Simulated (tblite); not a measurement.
Compound: C4H11N3SSi.
Atom-mapped SMILES: `[CH3:1][NH:2][CH2:3][Si@:4]([NH2:5])([C:6]#[N:7])[S:8][CH3:9]` (hydrogens: H10, H11, H12 on C1; H13 on N2; H14, H15 on C3; H16, H17 on N5; H18, H19, H20 on C9)

Cartesian coordinates in Å at the GFN2-xTB level; atoms count from 1:
```xyz
20
C4H11N3SSi angstrom
C     -2.6902    0.2623    0.0071
N     -1.7554   -0.8226   -0.2075
C     -0.5530   -0.4119   -0.9185
Si     0.5603    0.6228    0.2329
N      0.5634   -0.1890    1.7435
C     -0.0408    2.3990    0.2469
N     -0.4469    3.4694    0.2815
S      2.6056    0.8496   -0.4102
C      3.1078   -0.8994   -0.4844
H     -2.9789    0.7774   -0.9207
H     -3.5859   -0.1325    0.4839
H     -2.2391    1.0009    0.6701
H     -2.2218   -1.5550   -0.7361
H     -0.0226   -1.3197   -1.2121
H     -0.7843    0.1411   -1.8432
H     -0.2796   -0.6511    2.0457
H      1.1036    0.1516    2.5229
H      4.1867   -0.9066   -0.5966
H      2.8216   -1.3996    0.4343
H      2.6444   -1.3760   -1.3425
```

Calculated harmonic vibrations of the isolated species, GFN2-xTB (tblite), most abundant isotopes, no scaling. Errors from tens to a few hundred cm⁻¹ against measured bands are possible. One conformer, not necessarily the lowest.

Harmonic wavenumbers (cm⁻¹): 41.8, 49.2, 72.4, 85.1, 104.2, 117.0, 126.5, 152.3, 158.4, 216.6, 237.0, 271.4, 287.1, 329.5, 341.1, 407.2, 476.8, 498.0, 606.0, 706.2, 726.3, 789.7, 808.6, 853.8, 923.6, 946.1, 957.6, 975.7, 1101.3, 1115.4, 1176.1, 1240.1, 1299.6, 1317.7, 1397.3, 1428.7, 1450.6, 1459.0, 1462.3, 1472.0, 1489.0, 1503.1, 2349.0, 2823.9, 2870.8, 2971.8, 3005.7, 3020.8, 3030.8, 3044.7, 3059.6, 3338.9, 3458.5, 3502.3.

A = 1501, B = 842.6, C = 651.4 MHz; mass 161.044 u (most abundant isotopes); point group C1, symmetry number 1.

Q: Zero-point energy?

A: Half the sum of the wavenumbers: 33827 cm⁻¹ = 404.66 kJ/mol.

Q: What is S at 400 K and 1 bar for an ideal gas of classical rigid rotors and harmonic oscillators?

A: Translation 178.34, rotation 130.63, vibration 249.84: S = 558.8 J/(mol K).

Q: And Cp and H(400 K) − H(0)?

A: Cp = 237.46 J/(mol K), of which vibrations give 204.20 (their classical limit is 54 R = 449.0); H(400 K) − H(0) = 61.13 kJ/mol without the zero-point energy, 47.83 from vibrations.

Q: Blend soft modes into free rotors: weight 1/[1 + (100 cm⁻¹/ν̃)⁴] for the oscillator and the rest for a rotor with moment μB/(μ + B), μ = h/(8π²ν), B = 10⁻⁴⁴ kg m². What vibrational entropy results?

A: 225.71 J/(mol K) in place of 249.84, which changes −T·S at 400 K by +9.65 kJ/mol.

Q: How do the functions run with temperature in this model?

A: 
```json
{"T (K)": "100", "S (J/(mol K))": "329.1", "Cp (J/(mol K))": "112.5", "H − H(0) (kJ/mol)": "7.25", "G − H(0) (kJ/mol)": "-25.67", "ln q(vib)": "3.25"}
{"T (K)": "200", "S (J/(mol K))": "423.0", "Cp (J/(mol K))": "160.8", "H − H(0) (kJ/mol)": "21.07", "G − H(0) (kJ/mol)": "-63.54", "ln q(vib)": "7.82"}
{"T (K)": "300", "S (J/(mol K))": "495.9", "Cp (J/(mol K))": "200.9", "H − H(0) (kJ/mol)": "39.17", "G − H(0) (kJ/mol)": "-109.60", "ln q(vib)": "11.93"}
{"T (K)": "500", "S (J/(mol K))": "615.3", "Cp (J/(mol K))": "268.7", "H − H(0) (kJ/mol)": "86.49", "G − H(0) (kJ/mol)": "-221.14", "ln q(vib)": "19.14"}
{"T (K)": "800", "S (J/(mol K))": "757.3", "Cp (J/(mol K))": "335.5", "H − H(0) (kJ/mol)": "177.94", "G − H(0) (kJ/mol)": "-427.91", "ln q(vib)": "28.40"}
{"T (K)": "1000", "S (J/(mol K))": "835.6", "Cp (J/(mol K))": "365.9", "H − H(0) (kJ/mol)": "248.22", "G − H(0) (kJ/mol)": "-587.38", "ln q(vib)": "33.82"}
```

q(vib) and H(0) count from the zero-point level.

Q: What must be added to the electronic energy to get the Gibbs energy at 400 K and 1 bar?

A: ZPE + [H(400 K) − H(0)] − T·S = 404.66 + 61.13 − 223.52 = 242.27 kJ/mol.

Q: Which modes carry the vibrational entropy at 400 K?

A: 41.8 cm⁻¹: 24.08; 49.2 cm⁻¹: 22.72; 72.4 cm⁻¹: 19.52; 85.1 cm⁻¹: 18.19; 104.2 cm⁻¹: 16.52; 117.0 cm⁻¹: 15.57 J/(mol K); the other 48 give 133.23 together.

Hindered rotation and anharmonicity are outside this model. Other conformers, if any are populated, would add a mixing term that is left out. The structure is chiral; the term R ln 2 for an equal mix with its mirror image is left out.

Timing: the GFN2-xTB harmonic vibrations run behind this (20 atoms in its input) needed 1.8 s on one thread of Arm Neoverse N1. The host was shared, so the time is rough.
